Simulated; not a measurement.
Results of a calculation; reference values are marked as such.
All-electron atom: Lv I in [Rn] 5f14 6d10 7s2 7p3 7d1 (a chosen configuration; the ground configuration is not known). Level of theory: scalar-relativistic Kohn-Sham, SCAN, spin-unpolarised, spherical densities, finite nucleus; meta-GGA in the generalised Kohn-Sham scheme; Fermi nuclear charge, rms radius 6.12 fm (estimated from 0.836 A^(1/3) + 0.57 fm) (a radial shooting solver on a logarithmic mesh with Libxc functionals).

Normalised radial functions P(r) = r R(r), r in bohr:

```
   r/bohr * 6s, o 6p (the largest magnitude, 1.3, reaches the edge; | marks zero, & curves that meet)
 0.003051                             |o   *
 0.004339                             |o  *
 0.006169                             | o*
 0.008842                             *  o
  0.01257                          *  |   o
  0.01788                        *    |    o
  0.02562                       *     |    o
  0.03644                           * | o
  0.05181                          o  |    *
  0.07426                      o      |        *
   0.1056                         o   |*
   0.1501                  *          |     o
   0.2152                        *    |        o
    0.306                       o     |             *
   0.4351                o            |        *
   0.6236         *                   |     o
   0.8867  *                          |                       o
    1.261                *            |                   o
    1.793                           * |      o
     2.57                             *o
    3.654                             &
    5.195                             &
    7.447                             &
    10.59                             &
    15.06                             &
    21.58                             &
    30.69                             &
```

6s: eigenvalue -194.64 eV, 5 radial nodes at r = 0.00920, 0.0414, 0.109, 0.237, 0.489 bohr, <r> = 0.845 bohr, 90 % of the charge inside 1.18 bohr. 6p: eigenvalue -99.184 eV, 4 radial nodes at r = 0.0431, 0.122, 0.271, 0.576 bohr, <r> = 1.05 bohr, 90 % of the charge inside 1.49 bohr.

Run time: the run behind this took 0.32 s of wall time on one thread (processor not recorded).
